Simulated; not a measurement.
All-electron atom: the berkelium ion Bk2+ in [Rn] 5f9. All-electron calculation, scalar-relativistic Kohn-Sham, BP86, spin-unpolarised, spherical densities, finite nucleus; Fermi nuclear charge, rms radius 5.82 fm (estimated from 0.836 A^(1/3) + 0.57 fm). Program: a radial shooting solver on a logarithmic mesh with Libxc functionals.

Unscreened Slater integrals over Kohn-Sham orbitals (hartree).

integral      value
F0(5f,5f)   0.75107
F2(5f,5f)   0.36617
F4(5f,5f)   0.23692
F6(5f,5f)   0.17319
F0(5f,6p)   0.60408
F2(5f,6p)   0.26704
G2(5f,6p)   0.18137
G4(5f,6p)   0.13214
F0(5f,6s)   0.70209
G3(5f,6s)   0.22212
F0(5f,5d)   0.89204
F2(5f,5d)   0.41686
F4(5f,5d)   0.26734
G1(5f,5d)   0.49326
G3(5f,5d)   0.30429
G5(5f,5d)   0.21702
F0(6p,6p)   0.53870
F2(6p,6p)   0.29403
F0(6p,6s)   0.59289
G1(6p,6s)   0.36278
F0(6p,5d)   0.66131
F2(6p,5d)   0.21316
G1(6p,5d)  0.060248
G3(6p,5d)  0.057634
F0(6s,6s)   0.67619
F0(6s,5d)   0.79834
G2(6s,5d)   0.13572
F0(5d,5d)    1.1383
F2(5d,5d)   0.60206
F4(5d,5d)   0.41060

Derived for the open shells (J is the average intra-shell exchange parameter used in DFT+U). 5f: F4/F2 = 0.647, F6/F2 = 0.473, J = (286 F2 + 195 F4 + 250 F6)/6435 = 0.03018 hartree.

Cost: the run behind this took 0.15 s of wall time on one thread (processor not recorded).
